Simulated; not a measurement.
Calculated with an electronic-structure code (gas phase, PBE0-D4/def2-TZVP geometries, no zero-point term in ΔE). CCSD(T)/CBS adds triple-zeta CCSD(T) − MP2 to the extrapolated MP2 energy (def2 sets, frozen cores). DFT in def2-TZVPP. Elements past krypton have def2 core potentials. For Te outer-core shells are correlated without core-valence functions, which leaves a few kJ/mol of doubt a bond. One conformer a species, not always the lowest.

Consider the formal exchange of groups at a Te–Al bond: `N[SiH2][AlH][TeH]` + `C1[O][AlH][SiH2]1` → `[TeH]C1[O][AlH][SiH2]1` + `N[SiH2][AlH2]`.

| level | ΔE (kcal/mol) | difference from CCSD(T)/CBS |
| --- | --- | --- |
| PBE-D4 | 36.4 | 0.7 |
| ωB97M-V | 36.3 | 0.6 |
| B2PLYP | 36.9 | 1.2 |
| PBE | 37.7 | 2.0 |
| PBE0 | 38.9 | 3.2 |
| HF/def2-TZVPP | 40.4 | 4.7 |
| SCS-MP2/def2-TZVPP | 35.4 | -0.3 |
| CCSD/def2-TZVPP | 36.7 | 1.0 |
| SCS-MP2/def2-QZVPP | 35.2 | -0.5 |
| HF/CBS(def2) | 39.9 | 4.2 |
| CCSD(T)/CBS | 35.7 | 0 |

Largest T1 diagnostic among the species: 0.016.

In def2-TZVPP, CCSD(T) changes the Hartree–Fock value by −4.5 kcal/mol (the triples alone add −0.8 kcal/mol) and MP2 changes it by −4.7 kcal/mol. From PBE to PBE0 (25 % exact exchange), in def2-TZVPP and without D4, ΔE moves by +1.2 kcal/mol.

CCSD(T)/CBS has its own doubt, a few kJ/mol and more with outer-core shells, so smaller differences from it don't rank the levels.

Wall-clock times of runs on species here (9 to 10 atoms): PBE-D4/def2-TZVPP single point (4 runs), 1.9 to 3.6 s each; CCSD(T)/def2-TZVPP single point (4 runs), 26 s to 5 min each. They ran on 2 to 4 threads of various AMD EPYC, Arm Neoverse and Intel Xeon processors. The hosts were shared, so the times are rough. The program was a development build.
